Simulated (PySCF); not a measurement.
An unknown is described by computed data only.

Formula: C5H13PSe.

- Rotational structure: rotational constants A, B, C: 1.633, 1.017, 0.810 GHz [PBE0-D3(BJ)/def2-SVP]
- UV, first state: lowest singlet excitation: 4.73 eV (262 nm, f = 0.002) [TDDFT B3LYP/def2-SVPD]
- 1H NMR: chemical shifts (computed TMS as zero) by class: 6.96 (1 H), 1.97 (1 H), 1.50 (3 H), 1.22 (1 H), 1.21 (1 H), 1.02 (3 H), 1.02 (3 H) ppm [GIAO PBE0/pcSseg-1]
- Dipole: 4.71 D [B3LYP/def2-SVPD]
- Polarisability: 119.2 au [B3LYP/def2-SVPD]
- NMR, other nuclei: isotropic shieldings of nuclei other than C and H, by class: 310 (1 P), 2334 (1 Se) ppm [GIAO PBE0/pcSseg-1]
- UV, strongest line: among the 10 lowest singlet transitions: S4 at 5.04 eV (246 nm, f = 0.044) [TDDFT B3LYP/def2-SVPD]
- Valence photoelectron: vertical ionisation energy: 7.98 eV [ΔSCF B3LYP/def2-SVPD]
- 13C NMR: chemical shifts (computed TMS as zero) by class: 39.0 (1 C), 27.7 (1 C), 19.6 (1 C), 13.5 (1 C), 13.2 (1 C) ppm [GIAO PBE0/pcSseg-1]
- Triplet: lowest triplet excitation (Tamm–Dancoff): 4.32 eV [TDA B3LYP/def2-SVPD]

Electronic properties: PySCF, gas phase, density fitting. Levels stand in brackets. The structure is a single PBE0-D3(BJ)/def2-SVP conformer in the gas phase; no vibrational or solvent corrections. Relativistic effects, spin–orbit coupling among them, are left out although an element past zinc is present. Each NMR value is the plain mean over a class of atoms that symmetry, rotation or inversion makes alike.

Question: Give a SMILES that accounts for the data.

Answer: Numbering: `[CH3:1][CH2:2][C@@H:3]([CH3:4])[P@@H:5]([CH3:6])=[Se:7]`. 5 carbons fall into 5 classes; from least to most shielded: sp3 carbon bound to phosphorus [C3] (39.0 ppm), chain CH2 carbon [C2] (27.7 ppm), sp3 carbon bound to phosphorus [C6] (19.6 ppm), methyl carbon [C4] (13.5 ppm), methyl carbon [C1] (13.2 ppm). Hydrogen classes from least to most shielded: 1 H on a phosphorus bonded to 2 C, Se and H, P5 (6.96 ppm), 1 H on a chain CH2 carbon, C2 (1.97 ppm), 3 H on an sp3 carbon bound to phosphorus, C6 (1.50 ppm, a mean of values up to 0.5 ppm apart in this geometry), 1 H on an sp3 carbon bound to phosphorus, C3 (1.22 ppm), 1 H on a chain CH2 carbon, C2 (1.21 ppm), 3 H on a methyl carbon, C1 (1.02 ppm, a mean of values up to 0.9 ppm apart in this geometry), 3 H on a methyl carbon, C4 (1.02 ppm, a mean of values up to 0.8 ppm apart in this geometry). The other shieldings belong to: 310 ppm, phosphorus bonded to 2 C, Se and H [P5]; 2334 ppm, selenium bonded to P [Se7]. The first electron is taken from the HOMO, whose largest Löwdin shares are 0.76 on the selenium bonded to P and 0.13 on the phosphorus bonded to 2 C, Se and H. The optimised geometry has point group C1 and is an asymmetric top. Structure: `CC[C@@H](C)[P@@H](C)=[Se]`. Computed isomers that give other values at the same levels: `CC(C)P(C)(C)=[Se]` (13C chemical shifts (computed TMS as zero) by class: 34.3 (1 C), 23.6 (2 C), 16.5 (2 C) ppm). The assignments are read from this structure; whether some other isomer fits the data as well wasn't checked. The mirror image fits equally.

Conformer computed: `[CH3:1][CH2:2][C@@H:3]([CH3:4])[P@@H:5]([CH3:6])=[Se:7]`: C1–C2–C3–C4 178°, C2–C3–P5–C6 179°.

Wall time of the runs with 20 atoms in the input: PBE0/pcSseg-1 NMR shielding (2 runs), 59 to 63 s each; PBE0-D3(BJ)/def2-SVP geometry optimisation, 1.9 min; TDDFT B3LYP/def2-SVPD, 7.4 min. They ran on one thread of Arm Neoverse V2 or Intel Xeon Platinum 8488C. Each time covers all that its run computed. The hosts were shared with other jobs.
